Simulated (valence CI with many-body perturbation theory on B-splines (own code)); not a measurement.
The numbers below are computed, except where a source is named.
# Energy levels of Cf XVIII

Method: valence CI with perturbative core correlation (CI+MBPT): three valence electrons over a frozen Dirac-Fock core [Xe] 4f14 5d10, radial functions for each j: 8 s, 8 p, 9 d, 9 f, 6 g, 3 h, 2 i, with the one-electron correlation potential Σ1 (screened to all orders), the two-electron term Σ2, the three-electron term Σ3, Breit, model QED; selected single and double excitations, second order for the rest (own B-spline code, finite nucleus).

No measured levels were compared; by estimate terms of the open shell hold to a few per cent of their energy, and close levels can change places; configurations with another count of f electrons can be misplaced by thousands of cm⁻¹. Core correlation moves these levels by up to 21000 cm⁻¹, and in measured spectra 5 to 20 % of such shifts remained as error; rates that hang on mixing are uncertain with them.

Levels 1 to 45 of 84, with energies above the lowest level, (5f5/2 6s^2) J=5/2. "Leading %" is the weight of the configuration and term that name the level; weights of strongly mixed levels are sums over their largest components and can fall short. In the jj column 3d3/2^4 stands for four electrons in 3d with j = 3/2.

| No. | Configuration | Term | J | E (cm⁻¹) | Leading % | Second component | g | Leading jj |
| --- | --- | --- | --- | --- | --- | --- | --- | --- |
| 1 | 5f.6s2 | 2F° | 5/2 | 0 | 99 |  | 0.855 | 5f5/2 6s^2 (99 %) |
| 2 | 5f.6s2 | 2F° | 7/2 | 21021 | 99 |  | 1.142 | 5f7/2 6s^2 (99 %) |
| 3 | 6s2.6p | 2P° | 1/2 | 21994 | 99 |  | 0.664 | 6s^2 6p1/2 (99 %) |
| 4 | 5f2.6s | 4H | 7/2 | 199500 | 89 | 10 % 5f2.6s 2G | 0.692 | 5f5/2^2 6s (96 %) |
| 5 | 5f2.6s | 4H | 9/2 | 205410 | 68 | 15 % 5f2.6s 2H | 0.987 | 5f5/2^2 6s (83 %) |
| 6 | 5f2.6s | 4F | 3/2 | 207560 | 78 | 14 % 5f2.6s 2D | 0.476 | 5f5/2^2 6s (82 %) |
| 7 | 5f2.6s | 4F | 5/2 | 209950 | 41 | 19 % 5f.6s.6p 4G | 0.961 | 5f5/2^2 6s (45 %) |
| 8 | 5f.6s.6p | 4G | 5/2 | 216640 | 48 | 24 % 5f2.6s 4F | 0.792 | 5f5/2 6s 6p1/2 (64 %) |
| 9 | 5f2.6s | 4H | 11/2 | 220400 | 93 | 6 % 5f2.6s 2H | 1.128 | 5f5/2 5f7/2 6s (93 %) |
| 10 | 5f2.6s | 4F | 7/2 | 222210 | 65 | 10 % 5f2.6s 2G | 1.149 | 5f5/2 5f7/2 6s (78 %) |
| 11 | 5f2.6s | 4F | 9/2 | 223300 | 34 | 32 % 5f2.6s 2G | 1.146 | 5f5/2 5f7/2 6s (88 %) |
| 12 | 5f.6s.6p | 4G | 7/2 | 230550 | 39 | 18 % 5f2.6s 4F | 1.061 | 5f5/2 6s 6p1/2 (72 %) |
| 13 | 5f2.6s | 2H | 9/2 | 231870 | 72 | 18 % 5f2.6s 4F | 0.993 | 5f5/2 5f7/2 6s (86 %) |
| 14 | 5f2.6s | 4F | 5/2 | 232310 | 33 | 25 % 5f2.6s 2F | 1.046 | 5f5/2 5f7/2 6s (67 %) |
| 15 | 5f2.6s | 2G | 7/2 | 232380 | 48 | 21 % 5f2.6s 2F | 0.971 | 5f5/2 5f7/2 6s (74 %) |
| 16 | 5f2.6s | 4H | 13/2 | 232950 | 90 | 10 % 5f2.6s 2I | 1.214 | 5f7/2^2 6s (57 %) |
| 17 | 5f2.6s | 4P | 1/2 | 234700 | 70 | 12 % 5f2.6s 2S | 2.435 | 5f5/2^2 6s (71 %) |
| 18 | 5f.6s.6p | 4F | 3/2 | 234990 | 46 | 27 % 5f.6s.6p 2D | 0.608 | 5f5/2 6s 6p1/2 (82 %) |
| 19 | 5f2.6s | 2F | 5/2 | 238980 | 25 | 19 % 5f.6s.6p 4F | 1.050 | 5f5/2 6s 6p1/2 (58 %) |
| 20 | 5f.6s.6p | 4D | 7/2 | 241640 | 41 | 23 % 5f.6s.6p 4F | 1.250 | 5f7/2 6s 6p1/2 (86 %) |
| 21 | 6s2.6p | 2P° | 3/2 | 244650 | 99 |  | 1.333 | 6s^2 6p3/2 (99 %) |
| 22 | 5f2.6s | 4P | 3/2 | 244980 | 73 | 18 % 5f2.6s 2D | 1.469 | 5f5/2 5f7/2 6s (88 %) |
| 23 | 5f2.6s | 4P | 5/2 | 245030 | 51 | 30 % 5f2.6s 2F | 1.296 | 5f5/2 5f7/2 6s (96 %) |
| 24 | 5f2.6s | 2H | 11/2 | 246420 | 56 | 42 % 5f2.6s 2I | 1.020 | 5f5/2 5f7/2 6s (82 %) |
| 25 | 5f2.6s | 4F | 9/2 | 247620 | 46 | 36 % 5f2.6s 2G | 1.209 | 5f7/2^2 6s (86 %) |
| 26 | 5f2.6s | 2D | 3/2 | 252030 | 44 | 24 % 5f2.6s 4P | 1.114 | 5f5/2 5f7/2 6s (69 %) |
| 27 | 5f2.6s | 2I | 13/2 | 256790 | 89 | 10 % 5f2.6s 4H | 1.092 | 5f5/2 5f7/2 6s (57 %) |
| 28 | 5f.6s.6p | 4G | 9/2 | 258130 | 30 | 26 % 5f.6s.6p 4F | 1.184 | 5f7/2 6s 6p1/2 (80 %) |
| 29 | 5f2.6s | 2F | 7/2 | 258800 | 75 | 19 % 5f2.6s 2G | 1.095 | 5f7/2^2 6s (88 %) |
| 30 | 5f2.6s | 2P | 1/2 | 259880 | 50 | 22 % 5f2.6s 4P | 1.503 | 5f5/2 5f7/2 6s (72 %) |
| 31 | 5f2.6s | 2I | 11/2 | 260410 | 58 | 38 % 5f2.6s 2H | 0.994 | 5f7/2^2 6s (76 %) |
| 32 | 5f.6s.6p | 2F | 5/2 | 260790 | 39 | 36 % 5f.6s.6p 2D | 1.034 | 5f7/2 6s 6p1/2 (84 %) |
| 33 | 5f.6s.6p | 2G | 7/2 | 264330 | 52 | 15 % 5f.6s.6p 2F | 1.017 | 5f7/2 6s 6p1/2 (88 %) |
| 34 | 5f2.6s | 2D | 5/2 | 266750 | 52 | 38 % 5f2.6s 4P | 1.321 | 5f7/2^2 6s (93 %) |
| 35 | 5f2.6s | 2P | 1/2 | 268990 | 40 | 33 % 6s.6p2 4P | 1.597 | 6s 6p1/2^2 (55 %) |
| 36 | 5f2.6s | 2P | 3/2 | 276920 | 75 | 20 % 5f2.6s 2D | 1.217 | 5f7/2^2 6s (76 %) |
| 37 | 5f2.6s | 2S | 1/2 | 308490 | 82 | 6 % 6s.6p2 4P | 1.989 | 5f7/2^2 6s (76 %) |
| 38 | 5f3 | 4I° | 9/2 | 418370 | 71 | 22 % 5f3 2H° | 0.781 | 5f5/2^3 (88 %) |
| 39 | 5f3 | 4F° | 3/2 | 431350 | 32 | 32 % 5f3 2D° | 0.810 | 5f5/2^3 (78 %) |
| 40 | 5f.6s.6p | 4F | 7/2 | 434400 | 44 | 26 % 5f.6s.6p 4G | 1.141 | 5f5/2 6s 6p3/2 (97 %) |
| 41 | 5f3 | 4I° | 11/2 | 434870 | 91 | 8 % 5f3 2H° | 0.975 | 5f5/2^2 5f7/2 (95 %) |
| 42 | 5f.6s.6p | 4F | 5/2 | 435820 | 47 | 24 % 5f.6s.6p 4D | 1.054 | 5f5/2 6s 6p3/2 (98 %) |
| 43 | 5f2.6p | 4I° | 9/2 | 439190 | 55 | 32 % 5f2.6p 2H° | 0.822 | 5f5/2^2 6p1/2 (96 %) |
| 44 | 5f.6s.6p | 4D | 3/2 | 440850 | 61 | 30 % 5f.6s.6p 4F | 0.933 | 5f5/2 6s 6p3/2 (97 %) |
| 45 | 5f3 | 4G° | 5/2 | 441270 | 40 | 18 % 5f3 2F° | 0.753 | 5f5/2^3 (61 %) |

Where two levels of one J and parity lie close, their mixing, g and order are uncertain.

The ionisation energy to 6s2 1S_0 of the next ion comes out as 325.36 eV (NIST: 334 ± 16 eV (theoretical)). All 84 levels together are meant to be complete up to 478380 cm⁻¹.

The run behind this took 6.9 min of wall time on one thread of Intel Xeon Platinum 8259CL (Skylake/Cascade Lake). The host was shared with other jobs.
